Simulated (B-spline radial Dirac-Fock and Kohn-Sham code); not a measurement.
# Form factor and incoherent scattering function of At²⁰⁺

System: the At²⁰⁺ ion, configuration [Kr] 4d10 4f14 5s2 5p3.

The run's input, task.json:

```json
{"items": [{
  "Z": 85,
  "q": 20,
  "cfg": [[1, 0, 2], [2, 0, 2], [2, 1, 6], [3, 0, 2], [3, 1, 6], [3, 2, 10], [4, 0, 2], [4, 1, 6], [4, 2, 10], [4, 3, 14], [5, 0, 2], [5, 1, 3]],
  "A": 210,
  "rrms": 5.5391,
  "do": ["scatter"],
  "s": [0.0, 0.05, 0.1, 0.15, 0.2, 0.25, 0.3, 0.35, 0.4, 0.45, 0.5, 0.6, 0.7, 0.8, 0.9, 1.0, 1.1, 1.2, 1.4, 1.6, 1.8, 2.0, 2.5, 3.0, 3.5, 4.0, 5.0, 6.0],
  "pz": [0, 0.1, 0.15, 0.21, 0.31, 0.45, 0.66, 0.96, 1.4, 2.0, 3.0, 4.3, 6.3, 9.2, 13.0, 20.0, 29.0, 42.0, 61.0, 89.0, 130.0],
  "hv_scatter": [1000, 5000, 8047.8, 10000, 20000, 50000, 100000, 200000]
}]}
```

Run with: `python xray_run.py task.json out`

Calculated with a radial B-spline solver, using relativistic Hartree-Fock (Dirac-Fock) wave functions, averaged over the configuration. f₀ is the Fourier transform of the spherical electron density, S the Waller-Hartree incoherent function, and s = sin θ/λ.

```
s (Å⁻¹)      f₀       S
      0  65.000   0.000
   0.05  64.821   0.161
    0.1  64.289   0.631
   0.15  63.422   1.381
    0.2  62.247   2.364
   0.25  60.800   3.526
    0.3  59.123   4.812
   0.35  57.260   6.171
    0.4  55.257   7.564
   0.45  53.159   8.959
    0.5  51.007  10.336
    0.6  46.683  12.996
    0.7  42.509  15.503
    0.8  38.625  17.858
    0.9  35.095  20.068
      1  31.936  22.145
    1.1  29.137  24.099
    1.2  26.677  25.942
    1.4  22.668  29.343
    1.6  19.693  32.443
    1.8  17.525  35.308
      2  15.932  37.953
    2.5  13.211  43.463
      3  11.025  47.419
    3.5   9.052  50.275
      4   7.454  52.465
      5   5.539  55.681
      6   4.641  57.905
```

f₀ starts at the number of electrons, 65, and has fallen to half at s ≈ 0.98 Å⁻¹. The sum of ⟨r²⟩ over the electrons is 9.752 bohr².
